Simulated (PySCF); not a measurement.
Al(Cl)2(OH)(MeCN) (C2H4AlCl2NO), SMILES CC#N.[Al]([OH])([Cl])[Cl] (of its parts, which are bonded in the computed structure), neutral, multiplicity 1. Atoms are numbered in the order given.

```xyz
11

Al     0.5317     0.2149    -0.5736
Cl     1.0700     1.9189     0.6001
Cl     1.6687    -1.5436    -0.1422
O     -0.0291     0.4640    -2.1881
H      0.5949     0.7212    -2.8839
C     -3.4482    -0.9074     1.4519
C     -2.2147    -0.5511     0.7848
N     -1.2212    -0.2652     0.2521
H     -3.3684    -1.9317     1.8676
H     -4.2892    -0.8728     0.7312
H     -3.6482    -0.1953     2.2774
```
Charge 0, spin multiplicity 1.

Geometry optimised at PBE-D3(BJ)/def2-SVP. One conformer was computed; it need not be the lowest.

These are C-PCM-M06-2X/def2-SVP (PySCF) values and carry that method's errors.

The values are the electrostatic part of the solvation free energy, E(continuum) − E(gas) at the gas-phase geometry, in a cavity of scaled van der Waals radii (PySCF's table); cavitation and dispersion terms are not included. A continuum can't describe solvent molecules that bind to the metal. In vacuum the orbital gap is 8.76 eV. The dipole moment in vacuum is 8.41 D.

Computed values in water (ε = 78.36), methanol (ε = 32.61), ethanol (ε = 24.85):
| solvent | ε | ΔG(elec) (kcal/mol) | dipole (D) | gap (eV) |
|---|---|---|---|---|
| water | 78.36 | -17.9 | 9.69 | 10.20 |
| methanol | 32.61 | -17.6 | 9.66 | 10.17 |
| ethanol | 24.85 | -17.4 | 9.65 | 10.16 |
